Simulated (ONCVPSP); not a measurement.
**Building the ONCV potential for caesium (BLYP, scalar-relativistic).**

caesium (Cs), optimised norm-conserving Vanderbilt (ONCV), made with ONCVPSP 4.0.1 (BLYP, scalar-relativistic). Core [Xe], reference 6s1. Waves: 6s: rc 3.45 bohr, ncon 4, nbas 7, qcut 1.7 1/bohr, 2 projectors, debl 4 Ha; p scattering state at 0.45 Ha: rc 3.60 bohr, ncon 4, nbas 8, qcut 2 1/bohr, 2 projectors, debl 1.1 Ha; d scattering state at 0.12 Ha: rc 3.20 bohr, ncon 5, nbas 9, qcut 2.8 1/bohr, 2 projectors, debl 3.1 Ha. Local part: polynomial inside 2.85 bohr (lpopt 5, dvloc0 2 Ha). Core correction: polynomial model core, fcfact 0.65.

All-electron outer shells of the reference configuration (BLYP, scalar-relativistic, ld1.x):

```csv
shell,level (eV),outermost node (bohr),outermost maximum (bohr)
6s,-2.02,2.11,4.68
```

(1) Is a potential produced?

Results:

(1) No. ONCVPSP 4.0.1 stopped with "optimize: ERROR ps0norm > uunorm, code will stop": the continuity conditions at rc already need more norm inside rc than the all-electron wave has, so norm conservation cannot be met. It happened in the s channel.

Run time: the ONCVPSP run behind this lasted 0.71 s of wall time on one thread (processor not recorded).
